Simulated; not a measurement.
Two isomers of C2H8OSi2: A = `O[Si@H]1C[C@@H]1[SiH3]`, B = `COC1[SiH2][SiH2]1`.

Calculated with an electronic-structure code (gas phase, PBE0-D4/def2-TZVP geometries, no zero-point term in ΔE). CBS: MP2 limit from def2 TZ/QZ plus the TZ coupled-cluster correction, frozen cores. Functionals use def2-TZVPP. B3LYP here is the variant with VWN-RPA as its local correlation; programs differ in this. Each species was taken in one conformer, which may not be the lowest.

**Question.** Which is lower in electronic energy at CCSD(T)/CBS, and by how much? (Best estimate.)

**Answer.** Computed: A, by 250.7 kJ/mol.

**Question.** Give E(B) − E(A) in kJ/mol with CCSD/def2-TZVPP, B3LYP-D4, PBE0-D4, r2SCAN-D4, B2PLYP, HF/def2-TZVPP, CCSD(T)/def2-TZVPP. (An estimate is asked.)

**Answer.** Computed: CCSD/def2-TZVPP 250.5, B3LYP-D4 234.5, PBE0-D4 228.5, r2SCAN-D4 236.9, B2PLYP 245.7, HF/def2-TZVPP 260.4, CCSD(T)/def2-TZVPP 246.1. None reverses the order clearly.

Largest T1 diagnostic: 0.013.

From PBE to PBE0 (25 % exact exchange), in def2-TZVPP and without D4, E(B) − E(A) moves by +15.1 kJ/mol.

Wall-clock times of runs on species here (13 atoms): PBE0-D4/def2-TZVPP single point (2 runs), 3.6 to 4.8 s each; CCSD(T)/def2-TZVPP single point (2 runs), 3.6 to 4.9 min each. They ran on 4 threads of Arm Neoverse V1 or Intel Xeon 6975P-C. The hosts were shared, and the program was a development build.
